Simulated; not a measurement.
carbon atom (C), triplet.

The program was given this input:
Input:
```yaml
crystal:
  periodic: [false, false, false]
  atoms:
    - {symbol: C, position_ang: [0.00000000, 0.00000000, 0.00000000]}
basis:
  gaussian:
    orbitals: def2-SVPD
hamiltonian:
  xc: r2scan
magnetization: {spin_polarized: true, initial_magnetization: 2}
```

Question: What is the computed number of basis functions (unnamed code with R2SCAN/def2-SVPD)?

Answer: 20

Question: What <S^2> does R2SCAN/def2-SVPD give?

Answer: 2.006

Question: What is the computed total energy (R2SCAN/def2-SVPD)?

Answer: -37.7883 Eh
